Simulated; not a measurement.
Program: an electronic-structure code. Geometries: PBE0-D4/def2-TZVP. ΔE: electronic, gas phase. CBS: MP2 limit from def2 TZ/QZ plus the TZ coupled-cluster correction, frozen cores. This one scheme is used for every species. DFT in def2-TZVPP. B3LYP here is the variant with VWN-RPA as its local correlation; programs differ in this. Each species was taken in one conformer, which may not be the lowest.

`BB(N)C[SiH3]` + CH₄ → `BB(C)C[SiH3]` + NH₃  (formal exchange of groups at a B–N bond)

`BB(N)C[SiH3]`:

Cartesian coordinates in Å:
```
B 1.050 0.277 1.882
B -0.229 0.288 0.802
N -1.172 1.314 0.681
C -0.339 -0.961 -0.167
Si 0.324 -0.522 -1.866
H 2.164 0.593 1.563
H 0.936 -0.148 3.000
H -1.922 1.293 0.009
H -1.167 2.150 1.238
H -1.383 -1.273 -0.293
H 0.219 -1.834 0.186
H -0.538 0.513 -2.500
H 1.706 0.019 -1.772
H 0.351 -1.711 -2.763
```

CH₄:

```xyz
5

C     0.000    0.000    0.000
H    -0.358   -0.982    0.309
H     0.549    0.461    0.821
H    -0.849    0.629   -0.267
H     0.658   -0.108   -0.862
```

`BB(C)C[SiH3]`:

```xyz
15

B    -1.152    0.746    1.608
B    -0.677   -0.170    0.313
C    -0.544   -1.732    0.486
C    -0.265    0.477   -1.047
Si    1.586    0.831   -1.015
H    -2.313    0.988    1.804
H    -0.389    1.187    2.424
H    -1.173   -2.168    1.265
H     0.495   -1.925    0.791
H    -0.699   -2.282   -0.447
H    -0.733    1.445   -1.253
H    -0.428   -0.188   -1.903
H     2.022    1.392   -2.322
H     1.912    1.813    0.053
H     2.359   -0.414   -0.758
```

NH₃:

```xyz
4

N     0.239    0.135    0.064
H    -0.572    0.727    0.193
H     0.229   -0.177   -0.900
H     0.104   -0.685    0.643
```

| level | ΔE (kJ/mol) | difference from CCSD(T)/CBS |
| --- | --- | --- |
| PBE-D4 | 117.6 | -1.0 |
| r2SCAN-D4 | 119.5 | 0.9 |
| PBE0-D4 | 118.4 | -0.2 |
| B3LYP-D4 | 122.9 | 4.3 |
| ωB97X-V | 119.9 | 1.3 |
| ωB97M-V | 120.6 | 2.0 |
| B2PLYP | 124.4 | 5.8 |
| PBE | 118.6 | 0.0 |
| r2SCAN | 119.8 | 1.2 |
| PBE0 | 119.4 | 0.8 |
| B3LYP | 124.4 | 5.8 |
| HF/def2-TZVPP | 125.3 | 6.7 |
| MP2/def2-TZVPP | 122.6 | 4.0 |
| SCS-MP2/def2-TZVPP | 123.5 | 4.9 |
| CCSD/def2-TZVPP | 121.0 | 2.4 |
| CCSD(T)/def2-TZVPP | 121.2 | 2.6 |
| HF/def2-QZVPP | 124.8 | 6.2 |
| MP2/def2-QZVPP | 120.9 | 2.3 |
| SCS-MP2/def2-QZVPP | 121.9 | 3.3 |
| HF/CBS(def2) | 124.7 | 6.1 |
| MP2/CBS(def2) | 120.0 | 1.4 |
| CCSD/CBS(def2) | 118.3 | -0.3 |
| CCSD(T)/CBS | 118.6 | 0 |

Largest T1 diagnostic among the species: 0.012.

CCSD(T)/CBS has its own doubt, a few kJ/mol and more with outer-core shells, so smaller differences from it don't rank the levels.

Wall-clock times of runs on species here (4 to 15 atoms): PBE0-D4/def2-TZVPP single point (4 runs), 0.25 to 2.8 s each; PBE-D4/def2-TZVPP single point (4 runs), 0.3 to 2.5 s each; B3LYP-D4/def2-TZVPP single point (4 runs), 0.4 to 4.5 s each; PBE0-D4/def2-TZVP relaxation (4 runs), 0.85 to 89 s each; PBE0-D4/def2-TZVP vibrational analysis (3 runs), 1.7 s to 2.6 min each; CCSD(T)/def2-TZVPP single point (4 runs), 0.55 s to 3.8 min each. They ran on 2 to 4 threads of various AMD EPYC and Arm Neoverse processors (where recorded). Some hosts were shared, and the program was a development build.
